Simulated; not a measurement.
C32H12F4FeN8⁻, that is Fe tetrafluorophthalocyanine with one electron more. Total charge -1; doublet. Geometry PBE-D4/def2-SVP, that of the neutral triplet; atoms count from 1.

Cartesian coordinates in Å:
```
F -6.3235 1.7655 -4.2506
C -5.1693 1.1925 -3.8683
C -4.5893 0.2311 -4.7278
C -3.3885 -0.3915 -4.3718
C -2.7990 -0.0269 -3.1505
C -3.3966 0.9363 -2.3069
C -4.5987 1.5695 -2.6481
C -2.5277 1.0641 -1.1436
N -2.7924 1.8897 -0.1441
C -2.0024 2.0022 0.9106
N -0.8181 1.3184 1.1548
C -0.3334 1.7566 2.3811
N 0.7704 1.3683 2.9979
C 1.5849 0.4614 2.4811
N 1.4422 -0.2101 1.2717
C 2.5298 -1.0624 1.1422
N 2.7941 -1.8875 0.1424
C 2.0037 -2.0008 -0.9119
N 0.8193 -1.3172 -1.1560
C 0.3339 -1.7563 -2.3817
N -0.7700 -1.3683 -2.9984
C -1.5843 -0.4610 -2.4822
N -1.4409 0.2110 -1.2730
C 1.2346 -2.7536 -2.9435
C 1.1867 -3.4844 -4.1388
C 2.2422 -4.3743 -4.3590
F 2.2548 -5.1059 -5.4875
C 3.3064 -4.5447 -3.4444
C 3.3380 -3.8066 -2.2555
C 2.2878 -2.9074 -2.0155
C 3.3984 -0.9345 2.3057
C 4.6010 -1.5667 2.6475
C 5.1707 -1.1893 3.8680
F 6.3255 -1.7612 4.2506
C 4.5895 -0.2289 4.7277
C 3.3881 0.3925 4.3712
C 2.7998 0.0279 3.1495
C -1.2347 2.7529 2.9434
C -1.1887 3.4811 4.1404
C -2.2452 4.3697 4.3613
F -2.2599 5.0984 5.4917
C -3.3088 4.5409 3.4462
C -3.3387 3.8052 2.2558
C -2.2871 2.9078 2.0148
H -5.1055 -0.0058 -5.6691
H -2.9151 -1.1426 -5.0202
H -5.0716 2.3197 -2.0001
H 0.3704 -3.3690 -4.8646
H 4.0974 -5.2662 -3.6952
H 4.1545 -3.9219 -1.5283
H 5.0752 -2.3160 1.9994
H 5.1050 0.0086 5.6692
H 2.9133 1.1428 5.0195
H -0.3729 3.3655 4.8667
H -4.1007 5.2610 3.6982
H -4.1552 3.9201 1.5287
Fe 0.0008 0.0005 -0.0007
```

Single mean-field runs in def2-SVP are fitted with def2-universal-jkfit. The charge -1 doublet is spin-contaminated (final ⟨S²⟩ up to 1.66, 0.75 for a pure state).

(1) Estimate the Mulliken populations of the heavy atoms from the PBE0/def2-SVP orbitals of the program.

(2) Where does the spin sit?

(3) And the Mayer bond orders between heavy atoms (over 0.3, the first 40 of 56)?

Results:

(1) 
```csv
atom,charge (e),spin (α − β),d electrons
F1,-0.23,0.00,–
C2,0.27,-0.05,–
C3,-0.09,0.03,–
C4,-0.03,-0.05,–
C5,0.01,0.04,–
C6,0.00,-0.06,–
C7,-0.10,0.03,–
C8,0.14,0.01,–
N9,-0.15,-0.12,–
C10,0.15,0.01,–
N11,-0.45,-0.06,–
C12,0.12,-0.16,–
N13,-0.12,0.07,–
C14,0.13,-0.16,–
N15,-0.45,-0.05,–
C16,0.14,0.01,–
N17,-0.15,-0.12,–
C18,0.15,0.01,–
N19,-0.45,-0.06,–
C20,0.12,-0.16,–
N21,-0.12,0.07,–
C22,0.13,-0.16,–
N23,-0.45,-0.05,–
C24,0.01,0.04,–
C25,-0.11,-0.05,–
C26,0.28,0.03,–
F27,-0.23,0.00,–
C28,-0.10,-0.05,–
C29,-0.03,0.03,–
C30,0.00,-0.05,–
C31,0.00,-0.06,–
C32,-0.10,0.03,–
C33,0.27,-0.05,–
F34,-0.23,0.00,–
C35,-0.09,0.03,–
C36,-0.03,-0.05,–
C37,0.01,0.04,–
C38,0.01,0.04,–
C39,-0.11,-0.05,–
C40,0.28,0.03,–
F41,-0.23,0.00,–
C42,-0.10,-0.05,–
C43,-0.03,0.03,–
C44,0.00,-0.05,–
Fe57,0.81,2.11,6.39
```
Mulliken values depend strongly on the basis.

(2) Summed by element: F 0.00, C -0.81, N -0.31, H 0.01, Fe 2.11, of 1 unpaired in all. Largest on single atoms: Fe57 2.11, C12 -0.16, C20 -0.16.

(3) N11–Fe57 0.58 (1.93 Å); N15–Fe57 0.58 (1.93 Å); N19–Fe57 0.58 (1.93 Å); N23–Fe57 0.58 (1.93 Å); F1–C2 1.01 (1.34 Å); C2–C3 1.32 (1.41 Å); C2–C7 1.37 (1.40 Å); C3–C4 1.38 (1.40 Å); C4–C5 1.34 (1.40 Å); C5–C6 1.33 (1.41 Å); C5–C22 1.07 (1.45 Å); C6–C7 1.30 (1.40 Å); C6–C8 1.06 (1.46 Å); C8–N9 1.55 (1.32 Å); C8–N23 1.24 (1.39 Å); N9–C10 1.55 (1.32 Å); C10–N11 1.24 (1.39 Å); C10–C44 1.06 (1.46 Å); N11–C12 1.16 (1.39 Å); C12–N13 1.57 (1.32 Å); C12–C38 1.08 (1.46 Å); N13–C14 1.57 (1.32 Å); C14–N15 1.16 (1.39 Å); C14–C37 1.07 (1.45 Å); N15–C16 1.24 (1.39 Å); C16–N17 1.55 (1.32 Å); C16–C31 1.06 (1.46 Å); N17–C18 1.55 (1.32 Å); C18–N19 1.24 (1.39 Å); C18–C30 1.06 (1.46 Å); N19–C20 1.16 (1.39 Å); C20–N21 1.57 (1.32 Å); C20–C24 1.08 (1.46 Å); N21–C22 1.57 (1.32 Å); C22–N23 1.16 (1.39 Å); C24–C25 1.29 (1.40 Å); C24–C30 1.33 (1.41 Å); C25–C26 1.38 (1.40 Å); C26–F27 1.01 (1.34 Å); C26–C28 1.32 (1.41 Å).
